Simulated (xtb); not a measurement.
B(CCH)(Cl)(F) (C2HBClF), SMILES C#CB(F)Cl. All values are semi-empirical tight-binding results from xtb (GFN2-xTB unless named), good for trends rather than for accurate numbers. Coordinates come from a GFN2-xTB optimisation.

```json
{
  "point_group_as_xtb_finds_it": "Cs",
  "orbital_gap": "4.08 eV",
  "dipole_moment": "2.07 D",
  "zero_point_energy": "16.1 kcal/mol",
  "G − E(el) at 298.15 K (modified RRHO)": "-2.3 kcal/mol",
  "static polarisability (D4 model)": "47.8 bohr³",
  "solvation energy, GFN2-xTB/ALPB(water)": "-2.1 kcal/mol",
  "solvation energy, GFN2-xTB/ALPB(octanol)": "-4.1 kcal/mol"
}
```
